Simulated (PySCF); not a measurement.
Highest occupied level (eV) of eight boron compounds: PBE beside r2SCAN, computed with PySCF for isolated molecules in the bases named; differences from unrounded values. The eight are the first of their class met in an unordered collection, after screening for sound electronic states; none was chosen by its value. Each molecule has one DFT geometry for both levels.

| molecule | basis | r2SCAN | PBE | difference |
|---|---|---|---|---|
| BH2N, SMILES B=N | def2-TZVPD | -7.49 | -7.27 | 0.22 |
| C2H4BN3, SMILES NB1N=CC=N1 | def2-TZVP | -6.34 | -5.99 | 0.35 |
| C3H6BFO, SMILES C=CB(F)CO | def2-TZVP | -6.31 | [?] | [?] |
| C3H8BNO, SMILES N(B1COC1)C | def2-TZVP | -5.55 | -5.24 | 0.31 |
| prop-2-enylboronamidic acid (C3H8BNO), SMILES NB(O)CC=C | def2-TZVP | -6.10 | -5.91 | 0.19 |
| C3H7BO2, SMILES CB1OC[C@H]1O | def2-TZVP | -6.46 | -6.16 | 0.30 |
| C3H6BNO, SMILES C#CB(N)OC | def2-TZVP | -6.39 | [?] | [?] |
| C2H7BO3, SMILES OCB(O)CO | def2-TZVP | -6.34 | [?] | [?] |

What belongs in the gaps? (An estimate is asked for; the answer gives what the named calculation found.)


- C3H6BFO, SMILES C=CB(F)CO, PBE: -5.98
- C3H6BFO, SMILES C=CB(F)CO, difference: 0.33
- C3H6BNO, SMILES C#CB(N)OC, PBE: -6.11
- C3H6BNO, SMILES C#CB(N)OC, difference: 0.29
- C2H7BO3, SMILES OCB(O)CO, PBE: -6.00
- C2H7BO3, SMILES OCB(O)CO, difference: 0.34

PBE lies below r2SCAN in 0 and above it in 8 of the eight; the mean signed difference is 0.29 and the largest 0.35 eV.
